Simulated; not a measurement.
C3H5, charge +1, singlet, geometry from GFN2-xTB (a state made from the parent by changing its charge), atoms displaced at random by about 0.03 Å a coordinate; the program with PBE0/cc-pVDZ, gradient.

The input:
Input:
```yaml
crystal:
  periodic: [false, false, false]
  atoms:
    - {symbol: C, position_ang: [1.29551317, -0.07839116, 0.21637486]}
    - {symbol: C, position_ang: [0.09847294, 0.00414882, 0.03006056]}
    - {symbol: C, position_ang: [-1.28179055, 0.08026787, -0.21942428]}
    - {symbol: H, position_ang: [1.86623476, -0.99663273, 0.53966171]}
    - {symbol: H, position_ang: [2.03133924, 0.71498898, 0.19556059]}
    - {symbol: H, position_ang: [-1.56277899, 1.15470218, -0.22898629]}
    - {symbol: H, position_ang: [-1.54692222, -0.32810092, -1.19343139]}
    - {symbol: H, position_ang: [-1.85141434, -0.33562801, 0.61690718]}
basis:
  gaussian:
    orbitals: cc-pVDZ
hamiltonian:
  xc: pbe0
total_charge: 1
output: {forces: true}
```

### Question
Write the output that the program gives for this input, abridged.

### Answer

```
Functional definition: PBE0
609 factors; integrals over basis functions are off by at most 1.0e-3 eV
mean field evaluation 1: about -3170.6099 eV, gradient 5.5e1 eV
mean field evaluation 2: about -3172.3653 eV, gradient 4.7e1 eV
mean field evaluation 4: about -3178.2196 eV, gradient 2.6e0 eV
mean field evaluation 8: about -3178.2328 eV, gradient 1.1e-1 eV
mean field -3178.23284768 eV, -116.7979028685 hartree, gradient 2.6e-5 eV, S^2 0.000000; 0 other end points of the search recorded, 0 dependent functions left out
the calculation of the forces begins
reference -3178.23286584 eV, -116.7979035359 hartree; 11, 11 occupied and 56, 56 virtual orbitals, 609 factors
Total energy: -3178.23286584 eV, -116.7979035359 hartree
Atom 0 at     1.295513    -0.078391     0.216375 Å, force     5.477124    -1.367872     1.343387 eV/Å
Atom 1 at     0.098473     0.004149     0.030061 Å, force    -4.756560     0.303082    -0.800257 eV/Å
Atom 2 at    -1.281791     0.080268    -0.219424 Å, force     0.138730     0.150654    -0.088899 eV/Å
Atom 3 at     1.866235    -0.996633     0.539662 Å, force    -0.792702     0.229710    -0.282755 eV/Å
Atom 4 at     2.031339     0.714989     0.195561 Å, force     0.187183     0.914980    -0.214562 eV/Å
Atom 5 at    -1.562779     1.154702    -0.228986 Å, force     0.128578     0.189690     0.076014 eV/Å
Atom 6 at    -1.546922    -0.328101    -1.193431 Å, force    -0.168298    -0.236879    -0.309691 eV/Å
Atom 7 at    -1.851414    -0.335628     0.616907 Å, force    -0.214055    -0.183364     0.276762 eV/Å
Dipole moment:     0.121040     0.027348     0.053458 e Å
```
